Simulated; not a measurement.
The gradient vanishes at this geometry of Zn(Me).

```xyz
5

Zn    -1.2873    -0.7927    -1.0413
C      0.1421     0.0875     0.1150
H      0.6759    -0.7028     0.6583
H     -0.3565     0.7717     0.8138
H      0.8257     0.6363    -0.5456
```
Charge 0, spin multiplicity 2.

A frequency calculation with PBE/def2-TZVP, unrestricted as run follows. What does it show?

Minimum. Modes (cm⁻¹): 419, 581, 582, 1047, 1385, 1385, 2976, 3086, 3086. At this point <S²> = 0.75. The multiplicity was held at 2; other spin states were not compared.
